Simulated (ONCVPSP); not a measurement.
Pseudopotential generation for lutetium (Lu): ONCV, PW91, scalar-relativistic.

ONCVPSP 4.0.1 input, shortened (lines: element, Z, core and valence counts, functional; n l f; lmax; l rc ep ncon nbas qcut; lloc lpopt rc5 dvloc0; l nproj debl; icmod fcfact rcfact), PW91, scalar-relativistic:

```
  Lu 71.00    9    5  -109134      upf
    1    0    2.00
    2    0    2.00
    2    1    6.00
    3    0    2.00
    3    1    6.00
    3    2   10.00
    4    0    2.00
    4    1    6.00
    4    2   10.00
    4    3   14.00
    5    0    2.00
    5    1    6.00
    5    2    1.00
    6    0    2.00
    3
    0    2.05    0.00    3    5    5.60
    1    1.30    0.00    4    7    6.10
    2    2.55    0.00    4    9    6.90
    3    1.20    0.00    4    9   12.80
    4    5    0.95    2.00
    0    2    1.70
    1    1    3.20
    2    1    2.70
    3    2    1.40
    1    0.20    0.00
```

All-electron outer shells of the reference configuration (PW91, scalar-relativistic, ld1.x):

```json
{"shell": "4d", "level (eV)": "-191.95", "outermost node (bohr)": "0.23", "outermost maximum (bohr)": "0.48"}
{"shell": "5s", "level (eV)": "-61.11", "outermost node (bohr)": "0.57", "outermost maximum (bohr)": "1.04"}
{"shell": "5p", "level (eV)": "-31.71", "outermost node (bohr)": "0.61", "outermost maximum (bohr)": "1.19"}
{"shell": "4f", "level (eV)": "-9.68", "outermost node (bohr)": "–", "outermost maximum (bohr)": "0.47"}
{"shell": "6s", "level (eV)": "-4.70", "outermost node (bohr)": "1.41", "outermost maximum (bohr)": "3.04"}
{"shell": "5d", "level (eV)": "-1.80", "outermost node (bohr)": "0.68", "outermost maximum (bohr)": "1.84"}
```

Problem. Does the generator finish with these settings?

Solution. No. ONCVPSP 4.0.1 stopped with "test_data: must have ncon+3 <= nbas <= ncon+5, l= 0": the input breaks a rule of the program on the basis size: nbas must lie between ncon + 3 and ncon + 5.

Timing: the ONCVPSP run behind this lasted 0.01 s of wall time on one thread (processor not recorded).
